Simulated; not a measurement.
Values are calculated unless marked as measured or tabulated.
Question: Mean orbital radii <r> (bohr) of the polonium ion Po+, [Hg] 6p3, of relativity; Dirac values are averaged over j with weights 2j + 1. Spin-unpolarised spherical Kohn-Sham, PBE, point nucleus unless stated (finite: rms radius 5.5628 fm), a radial shooting solver on a logarithmic mesh with Libxc functionals. A level marked "c x" has the speed of light scaled by that factor and shares open shells by 2j + 1; other Dirac levels either fill j = l - 1/2 first or share by 2j + 1.

shell  non-rel.
3s       0.1899
3p       0.1806
3d       0.1572
4s       0.4131
4p       0.4149
4d       0.4171
4f       0.4203
5s       0.9023
5p       0.9605
5d        1.154
6s        2.262
6p        2.687

Give the values at the level "Dirac, c x 5".

Answer: 
shell  Dirac, c x 5  change of magnitude (%)
3s           0.1891                    -0.42
3p           0.1802                    -0.23
3d           0.1571                    -0.06
4s           0.4115                    -0.38
4p           0.4141                    -0.20
4d           0.4170                    -0.03
4f           0.4206                    +0.08
5s           0.8989                    -0.37
5p           0.9589                    -0.17
5d            1.154                    +0.05
6s            2.254                    -0.38
6p            2.684                    -0.10

Run times: of two timed runs behind this, the shorter needed 0.12 s of wall time and the longer 0.18 s, on one thread of Arm Neoverse V2. The hosts were shared, so the times are rough.
